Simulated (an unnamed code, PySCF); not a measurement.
Molecule: InCl, charge 0, multiplicity 3. 
Coordinates optimised at B3LYP-D3(BJ)/def2-TZVP (unnamed code):
```xyz
2

In     0.0000     0.0000    -0.6188
Cl     0.0000     0.0000     1.7837
```
Charge 0, spin multiplicity 3.

Quantity: vertical ionisation energy (to the doublet state of charge +1; each state is the SCF solution reached for its spin), in eV. Cores are frozen in MP2, double hybrids, RPA and coupled cluster. Open shells: UHF or UKS. Spin-orbit coupling is left out. Frozen are the shells of the preceding noble gas and the d and f shells that filled before the atom's block. Past Kr the def2 sets carry scalar-relativistic core potentials. Basis-set limits of correlation are two-point, X^-3; Hartree-Fock from the larger set. [CCSD(T)-MP2]/basis is that difference in the basis named.

```tsv
level	program	vertical ionisation energy (eV)
HF/def2-SVPD	unnamed code	5.97
HF/def2-TZVPPD	unnamed code	5.93
SVWN5/def2-TZVPD	unnamed code	6.06
r2SCAN/def2-TZVPD	unnamed code	6.13
PBE0/def2-TZVPD	unnamed code	6.06
CAM-B3LYP/def2-TZVPD	unnamed code	6.07
MP2/CBS(def2-TZVPPD,def2-QZVPPD)	unnamed code	6.16
RI-MP2/CBS(def2-TZVPPD,def2-QZVPPD)	unnamed code	6.16
CCSD/def2-QZVPPD	unnamed code	6.08
CCSD/CBS(def2-TZVPPD,def2-QZVPPD)	unnamed code	6.10
CCSD(T)/def2-SVPD	unnamed code	6.02
CCSD(T)/def2-QZVPPD	unnamed code	6.08
RI-MP2/CBS(def2-TZVPPD,def2-QZVPPD)+[CCSD(T)-MP2]/def2-SVPD	unnamed code	6.09
RI-MP2/CBS(def2-TZVPPD,def2-QZVPPD)+[CCSD(T)-MP2]/def2-TZVPPD	unnamed code	6.10
CCSD(T)/CBS(def2-TZVPPD,def2-QZVPPD)	unnamed code	6.11
```

For comparison, minus the highest occupied orbital energy (PySCF): 3.32 eV at TPSS/def2-TZVPD, 4.05 eV at PW6B95/def2-TZVPD, 5.16 eV at CAM-B3LYP/def2-TZVPD.
